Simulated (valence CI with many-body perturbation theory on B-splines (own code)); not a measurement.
Forbidden lines of Lr⁸⁸⁺

Computed by configuration interaction combined with many-body perturbation theory (CI+MBPT): five valence electrons over a frozen Dirac-Fock core [Ne], radial functions for each j: 9 s, 9 p, 8 d, 6 f, 3 g, 1 h, with the one-electron correlation potential Σ1 (screened to all orders), the two-electron term Σ2, the three-electron term Σ3, Breit, model QED; selected single and double excitations, second order for the rest (own B-spline code, finite nucleus).

The last digits are not significant, and no measured levels were compared; by estimate large intervals hold to a few tenths of a per cent, small ones and those within an open d or f shell to about a per cent. Among the levels kept, up to 620 cm⁻¹ of a level comes from second order outside the variational space, and about a tenth of that is noise between levels of different J, which matters for small intervals.

Lines 1 to 21 of 21 in falling wavelength, among levels below 3072.2 eV, chosen from the decays that carry over 1 % of a level's rate. Wavelengths and rates use the calculated energies. Electric multipoles are in the length gauge, E1 and E2 with the static RPA response of the core. S is in atomic units (e²a₀⁴ for E2 and M2, e²a₀⁶ for E3), for M1 in squared Bohr magnetons. Weak lines are less certain than strong ones. Lines between different terms over intervals too small for the method are left out, as are lines whose strength nearly cancels.

Levels are named by their leading jj configuration (3d3/2^4 stands for four electrons in 3d with j = 3/2), which in mixed levels can hold well under half, so a name can repeat and another be missing. Letters in brackets count levels of one name in rising energy.

```
λ vac (Å)                               Upper                           Lower  Type   A (s⁻¹)  S (a.u.)
    33.21      (3s^2 3p1/2 3p3/2 3d5/2) J=9/2  (3s^2 3p1/2 3p3/2 3d3/2) J=7/2    M1  2.91e+08  3.96e+00
    6.811  (3s^2 3p1/2 3p3/2 3d5/2) J=7/2 [a]      (3s^2 3p1/2^2 3d5/2) J=5/2    M1  3.11e+10  2.92e+00
    6.746      (3s^2 3p1/2 3p3/2 3d5/2) J=9/2      (3s^2 3p1/2^2 3d5/2) J=5/2    E2  2.83e+09  3.53e-04
    6.734  (3s^2 3p1/2 3p3/2 3d3/2) J=5/2 [a]      (3s^2 3p1/2^2 3d3/2) J=3/2    M1  1.75e+10  1.19e+00
    6.734  (3s^2 3p1/2 3p3/2 3d3/2) J=5/2 [a]      (3s^2 3p1/2^2 3d3/2) J=3/2    E2  1.38e+09  1.02e-04
    6.732  (3s^2 3p1/2 3p3/2 3d5/2) J=3/2 [a]      (3s^2 3p1/2^2 3d5/2) J=5/2    M1  1.87e+10  8.46e-01
    6.713  (3s^2 3p1/2 3p3/2 3d5/2) J=5/2 [a]      (3s^2 3p1/2^2 3d5/2) J=5/2    M1  2.00e+10  1.35e+00
    6.707          (3s^2 3p1/2 3p3/2^2) J=3/2      (3s^2 3p1/2^2 3p3/2) J=3/2    M1  5.32e+10  2.38e+00
    6.707          (3s^2 3p1/2 3p3/2^2) J=3/2      (3s^2 3p1/2^2 3p3/2) J=3/2    E2  1.53e+09  7.40e-05
    6.701  (3s^2 3p1/2 3p3/2 3d3/2) J=1/2 [b]      (3s^2 3p1/2^2 3d3/2) J=3/2    M1  2.44e+10  5.44e-01
    6.673      (3s^2 3p1/2 3p3/2 3d3/2) J=7/2      (3s^2 3p1/2^2 3d3/2) J=3/2    E2  3.21e+09  3.04e-04
    6.651          (3s^2 3p1/2 3p3/2^2) J=5/2      (3s^2 3p1/2^2 3p3/2) J=3/2    M1  8.90e+09  5.83e-01
    6.651          (3s^2 3p1/2 3p3/2^2) J=5/2      (3s^2 3p1/2^2 3p3/2) J=3/2    E2  5.44e+09  3.79e-04
    6.565          (3s^2 3p1/2 3p3/2^2) J=1/2      (3s^2 3p1/2^2 3p3/2) J=3/2    M1  2.77e+10  5.81e-01
    6.565          (3s^2 3p1/2 3p3/2^2) J=1/2      (3s^2 3p1/2^2 3p3/2) J=3/2    E2  4.10e+09  8.94e-05
    4.954  (3s 3p1/2^2 3p3/2 3d3/2) J=5/2 [a]      (3s^2 3p1/2^2 3p3/2) J=3/2    E2  6.23e+09  9.96e-05
    4.931          (3s 3p1/2^2 3d3/2^2) J=3/2      (3s^2 3p1/2^2 3d3/2) J=3/2    E2  5.45e+09  5.68e-05
    4.920      (3s 3p1/2^2 3p3/2 3d3/2) J=7/2      (3s^2 3p1/2^2 3p3/2) J=3/2    E2  1.01e+10  2.08e-04
    4.900          (3s 3p1/2^2 3d3/2^2) J=5/2      (3s^2 3p1/2^2 3d3/2) J=3/2    E2  2.08e+10  3.15e-04
    4.835          (3s 3p1/2^2 3d3/2^2) J=1/2      (3s^2 3p1/2^2 3d3/2) J=3/2    E2  1.55e+10  7.31e-05
    4.202      (3s 3p1/2^2 3p3/2 3d5/2) J=1/2      (3s^2 3p1/2^2 3p3/2) J=3/2    E2  3.63e+10  8.48e-05
```

Time and hardware: the calculation behind this needed 2.4 min of wall time on one thread of Intel Xeon 6975P-C (Granite Rapids). The host was shared, so the time is rough.
